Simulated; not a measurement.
Results of a calculation; reference values are marked as such.
Species: Sm V. Configuration: [Kr] 4d10 4f4 5s2 5p5.5 6p0.5 (fractional occupations, a model configuration). Code: a radial shooting solver on a logarithmic mesh with Libxc functionals. Model: scalar-relativistic Kohn-Sham, exchange-only B88, spin-unpolarised, spherical densities, finite nucleus; Fermi nuclear charge, rms radius 5.0819 fm.

Radial electron density D(r) = 4 pi r^2 rho(r):

r (bohr),D(r) (e/bohr)
0.001479,6.856
0.001721,8.724
0.002004,11.04
0.002314,13.74
0.002694,17.18
0.003137,21.32
0.003651,26.22
0.004251,31.91
0.004909,38.01
0.005715,45.10
0.006653,52.65
0.007746,60.33
0.008945,67.32
0.01041,73.82
0.01212,78.82
0.01411,81.76
0.01643,82.32
0.01898,80.77
0.02209,77.63
0.02572,74.31
0.02994,72.63
0.03457,74.15
0.04025,79.95
0.04686,89.39
0.05455,99.90
0.06351,107.5
0.07334,108.8
0.08538,102.9
0.0994,92.42
0.1157,83.43
0.1336,81.44
0.1556,86.95
0.1811,94.31
0.2108,94.26
0.2455,81.80
0.2835,62.49
0.33,44.64
0.3842,37.70
0.4473,40.62
0.5165,44.58
0.6013,42.63
0.7,33.98
0.815,23.63
0.9487,16.13
1.096,12.36
1.276,10.12
1.485,7.869
1.729,5.237
1.996,2.975
2.324,1.381
2.706,0.6138
3.15,0.3297
3.667,0.2095
4.235,0.1243
4.93,0.05493
5.739,0.01712
6.682,0.003572
7.717,0.0005316

D(r) has 4 maxima, at r = 0.0158, 0.0699, 0.196, 0.538 bohr, and minima at 0.0302, 0.129, 0.390 bohr, inside which lie 1.94, 11.19, 29.19 electrons.

Timing: the run behind this took 0.14 s (wall time) on one thread (processor not recorded).
